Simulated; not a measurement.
Q: All-electron atom: the fermium ion Fm5+ in [Rn] 5f9. Method: non-relativistic Kohn-Sham, PBE, spin-polarised, spherical densities, point nucleus; open shells are filled with parallel spins first (spin-orbit coupling, left out, can overturn this in heavy ions); relativity is left out, which matters for an element this heavy; computed with a radial shooting solver on a logarithmic mesh with Libxc functionals. Some entries of the table are withheld. Estimate them.

orbital  occ.  eigenvalue (Ry)  <1/r> (bohr^-1)
1s down     1        -8784.611            99.44
1s up       1        -8784.610            99.44
2s up       1        -1553.549            23.66
2s down     1        -1553.542            23.66
2p up       3        -1507.516            23.72
2p down     3        -1507.512            23.72
3s up       1        -405.8307            9.389
3s down     1        -405.7462            9.390
3p up       3        -382.8900            9.360
3p down     3        -382.8122            9.360
3d up       5        -340.0192            9.321
3d down     5        -339.9615            9.322
4s up       1        -110.2749            4.326
4s down     1        -110.2435            4.326
4p up       3        -99.36498            4.255
4p down     3        -99.33140            4.255
4d up       5        -78.93846            4.117
4d down     5        -78.89811            4.117
4f up       7        -50.39152            3.911
4f down     7        -50.32731            3.911
5s up       1        -27.98503            2.066
5s down     1        -27.72876            2.070
5p up       3        -23.51636            1.980
5p down     3        -23.25352            1.984
5d up       5        -15.55610            1.790
5d down     5        -15.28327            1.793
6s up       1         -7.20578              (1)
6s down     1         -7.06549              (2)
5f up       7         -5.99001            1.390
6p up       3              (3)           0.8361
5f down     2         -5.72950            1.382
6p down     3              (4)           0.8238

A: 
(1) 6s up <1/r> (bohr^-1): 0.9177
(2) 6s down <1/r> (bohr^-1): 0.9059
(3) 6p up eigenvalue (Ry): -5.82628
(4) 6p down eigenvalue (Ry): -5.71369

Timing: the calculation behind this took 0.25 s of wall time on one thread (processor not recorded).
